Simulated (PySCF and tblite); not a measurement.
N‐methylpyrrolidin‐2‐one, C₅H₉NO, numbered as in [CH3:1][N:2]1[CH2:3][CH2:4][CH2:5][C:6]1=[O:7].

The ensemble was built from 90 distance-geometry starts (ETKDG and KDG, MMFF94s, GFN2-xTB) and rests on PBE0-D3(BJ)/def2-SVP geometries. Energies: PBE0-D3(BJ)/def2-TZVP (IEF-PCM, chloroform), with GFN2-xTB thermal terms (modes under about 100 cm⁻¹ blended into free rotors). Symmetry numbers and mirror images are counted. Conformers within 3 kcal/mol (GFN2-xTB free energy) were kept, 8 at most. GIAO shieldings: wB97X-D/pcSseg-1 (IEF-PCM, chloroform). Shifts are against TMS (¹H), TMS (¹³C), NH3 (¹⁵N) at the same level. Codes: tblite and PySCF.

Predict the averaged NMR shifts at 298.15 K.

¹H: 3.16 (H3, 2H), 2.78 (H1, 3H), 2.07 (H5, 2H), 1.81 (H4, 2H) ppm. ¹³C: 180.1 (C6), 49.9 (C3), 33.2 (C5), 29.3 (C1), 21.3 (C4) ppm. ¹⁵N: 133.8 (N2) ppm.

Unscaled ¹⁵N shifts at such levels can be off by tens of ppm; differences between conformers or isomers are more reliable. Shifts are unscaled: against experiment ¹³C can be off by 15 ppm or more and ¹H by 0.8 ppm.


¹⁵N shifts are against a computed isolated NH3 molecule, about 20 ppm from the liquid.

Timing: the run behind this (16 atoms in its input) took 71 s on one thread of Arm Neoverse V2. The host was shared, so the time is rough.
